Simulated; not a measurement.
Geometry (Å), basis def2-SVPD:
```xyz
2

Ba     0.00000     0.00000    -0.29000
F      0.00000     0.00000     1.80444
```

Output of a run of the program:

```
WARN dft: RAYON_NUM_THREADS=1 ignored (pool sized by the plan → 1); use --threads N
Functional definition: HF
integrals: 0.03 GiB planned
445 factors; integrals over basis functions are off by at most 7.7e-4 eV
mean field: 0.09 GiB planned
mean field evaluation 1: about -3367.6832 eV, gradient 4.6e1 eV
mean field evaluation 2: about -3367.6871 eV, gradient 4.6e1 eV
mean field evaluation 4: about -3377.5833 eV, gradient 4.8e0 eV
mean field evaluation 8: about -3377.8838 eV, gradient 2.2e-1 eV
mean field evaluation 16: about -3377.2109 eV, gradient 9.2e-1 eV
mean field evaluation 32: about -3377.5531 eV, gradient 2.2e-1 eV
mean field evaluation 64: about -3377.5794 eV, gradient 9.5e-1 eV
mean field evaluation 96: about -3377.8834 eV, gradient 8.0e-2 eV
mean field evaluation 128: about -3377.7891 eV, gradient 3.2e0 eV
mean field evaluation 160: about -3377.5569 eV, gradient 2.7e-2 eV
mean field evaluation 192: about -3377.2284 eV, gradient 9.0e-2 eV
mean field evaluation 224: about -3376.8513 eV, gradient 2.8e-4 eV
mean field evaluation 256: about -3376.3459 eV, gradient 1.6e-4 eV
mean field evaluation 288: about -3375.5130 eV, gradient 4.2e-1 eV
mean field evaluation 320: about -3376.8105 eV, gradient 2.8e-1 eV
mean field evaluation 352: about -3376.8009 eV, gradient 4.5e-3 eV
mean field evaluation 384: about -3377.2285 eV, gradient 3.8e-4 eV
mean field evaluation 416: about -3377.5540 eV, gradient 1.7e-3 eV
mean field evaluation 448: about -3376.8513 eV, gradient 3.5e-3 eV
mean field evaluation 480: about -3376.8522 eV, gradient 1.3e-1 eV
mean field evaluation 512: about -3376.5100 eV, gradient 3.7e-3 eV
mean field evaluation 544: about -3376.3543 eV, gradient 1.8e-1 eV
mean field evaluation 576: about -3375.4803 eV, gradient 2.1e0 eV
mean field evaluation 608: about -3377.6855 eV, gradient 4.3e0 eV
mean field evaluation 640: about -3376.7995 eV, gradient 6.5e-2 eV
mean field evaluation 672: about -3376.7990 eV, gradient 4.8e-2 eV
mean field evaluation 704: about -3377.2285 eV, gradient 2.1e-3 eV
mean field evaluation 736: about -3376.8513 eV, gradient 3.1e-3 eV
mean field evaluation 768: about -3375.1837 eV, gradient 3.5e-3 eV
mean field evaluation 800: about -3374.8827 eV, gradient 4.7e0 eV
mean field evaluation 832: about -3376.2349 eV, gradient 1.7e0 eV
mean field evaluation 864: about -3377.8858 eV, gradient 1.2e-2 eV
mean field evaluation 896: about -3376.7993 eV, gradient 4.1e-2 eV
mean field evaluation 928: about -3377.0616 eV, gradient 3.0e-1 eV
mean field evaluation 960: about -3376.8979 eV, gradient 5.8e-1 eV
mean field evaluation 992: about -3376.3459 eV, gradient 4.1e-3 eV
mean field evaluation 1024: about -3375.4139 eV, gradient 1.1e0 eV
mean field evaluation 1056: about -3376.0378 eV, gradient 2.1e0 eV
mean field evaluation 1088: about -3375.7492 eV, gradient 1.4e0 eV
mean field evaluation 1120: about -3377.5649 eV, gradient 3.0e-1 eV
mean field evaluation 1152: about -3376.9561 eV, gradient 2.5e0 eV
mean field evaluation 1184: about -3376.3200 eV, gradient 1.2e-1 eV
mean field -3377.88582466 eV, -124.1350144431 hartree, gradient 2.2e-6 eV, S^2 2.005511; 26 other end points of the search recorded, 0 dependent functions left out
determinant -3377.88582466 eV, -124.1350144431 hartree, with singles and doubles -3382.19651403 eV, -124.2934293555 hartree
determinant -3377.55404461 eV, -124.1228217511 hartree, with singles and doubles -3381.84397047 eV, -124.2804736187 hartree
determinant -3377.22853137 eV, -124.1108593602 hartree, with singles and doubles -3381.51854329 eV, -124.2685143902 hartree
determinant -3376.85127623 eV, -124.0969954896 hartree, with singles and doubles -3381.15648453 eV, -124.2552089764 hartree
determinant -3376.80087267 eV, -124.0951431927 hartree, with singles and doubles -3381.06197544 eV, -124.2517358311 hartree
determinant -3376.79918202 eV, -124.0950810625 hartree, with singles and doubles -3381.06008981 eV, -124.2516665356 hartree
determinant -3376.51003208 eV, -124.0844549981 hartree, with singles and doubles -3380.80998558 eV, -124.2424753748 hartree
determinant -3376.34589834 eV, -124.0784231945 hartree, with singles and doubles -3380.62902511 eV, -124.2358252000 hartree
determinant -3376.04288634 eV, -124.0672877091 hartree, with singles and doubles -3380.33849557 eV, -124.2251484366 hartree
determinant -3375.50047197 eV, -124.0473543485 hartree, with singles and doubles -3379.75986991 eV, -124.2038843359 hartree
determinant -3375.39764486 eV, -124.0435755219 hartree, with singles and doubles -3379.70402481 eV, -124.2018320662 hartree
determinant -3375.18372931 eV, -124.0357142704 hartree, with singles and doubles -3379.45936297 eV, -124.1928409095 hartree
determinant -3375.11290394 eV, -124.0331114861 hartree, with singles and doubles -3379.38765772 eV, -124.1902057901 hartree
determinant -3377.88582466 eV, -124.1350144431 hartree, with singles and doubles -3382.22182352 eV, -124.2943594621 hartree
determinant -3377.55404461 eV, -124.1228217511 hartree, with singles and doubles -3381.86446140 eV, -124.2812266463 hartree
5 core orbitals not correlated, not the lowest: weight in the atoms' cores, before any rotation towards them, 0.557 or more for the frozen orbitals, at most 0.402 for the correlated occupied ones
reference -3377.88582466 eV, -124.1350144431 hartree; 5, 3 occupied and 46, 48 virtual orbitals, 445 factors
second order -4.01636971 eV of doubles, -0.00000000 eV of singles
coupled cluster: 0.13 GiB planned
cycle   1  -4.33599953 eV  change   -6.7e-7 eV  update   2.4e-6
perturbative correction -0.05602701 eV, -0.0020589548 hartree
Total energy: -3382.27785121 eV, -124.2964184416 hartree
```

Q: Write an input that produces this run.

A: This is not unique; one that fits is 
Input:
```yaml
crystal:
  periodic: [false, false, false]
  atoms:
    - {symbol: Ba, position_ang: [-0.00000000, -0.00000000, -0.28999881]}
    - {symbol: F, position_ang: [0.00000000, 0.00000000, 1.80443702]}
basis:
  gaussian:
    orbitals: def2-SVPD
total_charge: 1
magnetization: {spin_polarized: true, initial_magnetization: 2}
correlation: {method: ccsd_t, electrons: outside_noble_gas}
```
